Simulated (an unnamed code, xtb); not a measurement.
One start relaxed at several levels (xtb for GFN2-xTB, else the unnamed code in def2-TZVP with def2 ECPs; the unnamed code runs unrestricted): [tetraantimony]+ (intended: bonds 6 Sb–Sb), every atom displaced at random, sigma 0.40 A.

```xyz
4

Sb    -0.6172     0.8811    -1.4602
Sb     0.9489    -1.4845     0.0624
Sb     0.8243     0.4146     1.0776
Sb    -1.1561     0.1889     0.3203
```
Charge +1, spin multiplicity 2.

Bonds are judged by distance (1.2 times the sum of covalent radii, 1.32 for bridging hydrogen, 1.5 where pieces are held stiffly; atoms across a flat four-ring of two O, N, S or halogen bridges, and doubly bridged s-block atoms, are not joined).

The multiplicity alone is fixed; the levels may sit in different spatial states.

| level | first stationary point | lowering from it (kcal/mol) | final structure | point group | Sb–Sb bonds (Å) | lowest mode (cm⁻¹) | rough cost (core-s, shared machine) |
|---|---|---|---|---|---|---|---|
| GFN2-xTB | minimum | 0.0 | same bonds | D2d | 2.819 to 3.014 | 77 | - |
| PBE | minimum | 0.0 | same bonds | D2d | 2.811 to 3.048 | 97 | 400 |
| PBE0 | minimum | 0.0 | same bonds | D2d | 2.778 to 3.010 | 102 | 1000 |

Spin–orbit coupling is left out, which matters for heavy atoms.
GFN2-xTB: This xTB method has no spin polarisation; the multiplicity only sets the occupations.
PBE: At the end point <S²> = 0.75.
PBE0: At the end point <S²> = 0.76.
